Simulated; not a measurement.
Reactions of `[GeH3][CH2]N1C=C1`.

Isolated molecules relaxed with PBE0-D4/def2-TZVP; ΔE leaves out vibrations. CCSD(T)/CBS is the MP2 limit (def2-TZVPP, def2-QZVPP) plus CCSD(T) − MP2 in def2-TZVPP, frozen cores. This one scheme is used for every species. For Ge outer-core shells are correlated without core-valence functions, which leaves a few kJ/mol of doubt a bond. Scalar relativity is left out up to krypton. One conformer a species, not always the lowest.

| reaction | CCSD/CBS(def2) (kJ/mol) |
| --- | --- |
| `[GeH3][CH2]N1C=C1` + `BNC` → `B[N](C)[GeH3]` + `CN1C=C1` | -16 |
| `[GeH3][CH2]N1C=C1` + `OPO` → `O[P](O)[GeH3]` + `CN1C=C1` | -18 |
| `[GeH3][CH2]N1C=C1` + `C=C[SiH3]` → `C=C[SiH2][GeH3]` + `CN1C=C1` | -35 |
| `[GeH3][CH2]N1C=C1` + `C=CN[SiH2]Cl` → `C=C[N]([GeH3])[SiH2]Cl` + `CN1C=C1` | -28 |
| `[GeH3][CH2]N1C=C1` + H–F → `F[CH2][GeH3]` + `C1=CN1` | 49 |
| `[GeH3][CH2]N1C=C1` + `[AlH3]` → `[AlH2][CH2][GeH3]` + `C1=CN1` | -80 |
| `[GeH3][CH2]N1C=C1` + `C=C(F)F` → `FC(F)=[CH][GeH3]` + `CN1C=C1` | -10 |

Give the CCSD(T)/CBS values in the same order. (An estimate is asked.)

The calculation gave: -16, -19, -35, -29, 53, -79, -10 kJ/mol.

Largest T1 diagnostic: 0.014, for `O[P](O)[GeH3]`.

Wall-clock times of runs on species here: PBE0-D4/def2-TZVP vibrational analysis (13 runs), 1.2 to 99 s each. They ran on 2 to 4 threads of various AMD EPYC and Arm Neoverse processors (where recorded), plus one NVIDIA H100 GPU for one of the runs. Some shared hosts and GPUs; development build.
